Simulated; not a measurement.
Reactions of C3H5FO, SMILES `C=CC(O)F`.

Program: an electronic-structure code. Geometries: PBE0-D4/def2-TZVP. ΔE: electronic, gas phase. CCSD(T)/CBS is the MP2 limit (def2-TZVPP, def2-QZVPP) plus CCSD(T) − MP2 in def2-TZVPP, frozen cores. This one scheme is used for every species. Functionals use def2-TZVPP. B3LYP here is the variant with VWN-RPA as its local correlation; programs differ in this. One conformer a species, not always the lowest.

```
                                                          reaction  r2SCAN-D4 (kcal/mol)  PBE0-D4 (kcal/mol)  B3LYP-D4 (kcal/mol)  MP2/CBS(def2) (kcal/mol)  CCSD(T)/CBS(def2) (kcal/mol)
                             `C=CC(O)F` + `BN` → `BNC(O)F` + `C=C`                   3.7                 3.6                  3.4                       4.2                           3.6
           `C=CC(O)F` + `O[Si](F)(F)F` → `C=CO[Si](F)(F)F` + `OCF`                  12.0                11.9                 10.5                      14.4                          13.5
`C=CC(O)F` + `N[SiH](Cl)O[SiH3]` → `C=C[Si](N)(Cl)O[SiH3]` + `OCF`                  -5.9                -6.5                 -7.2                      -7.2                          -6.5
         `C=CC(O)F` + `[SiH3][SiH3]` → `OC(F)[SiH2][SiH3]` + `C=C`                   4.5                 4.5                  3.3                       4.0                           3.9
```

Largest T1 diagnostic: 0.013, for `OC(F)[SiH2][SiH3]`.

Wall times of runs on species here (6 to 15 atoms): PBE0-D4/def2-TZVPP single point (11 runs), 0.5 to 6.5 s each on 2 to 4 threads, plus one NVIDIA H100 GPU for 2 of the runs; PBE0-D4/def2-TZVP vibrational analysis (6 runs), 9 to 54 s each on 2 threads, plus one NVIDIA H100 GPU for one of the runs. They ran on various AMD EPYC and Arm Neoverse processors (where recorded). Some hosts and some GPUs were shared, so the times are rough. The program was a development build.
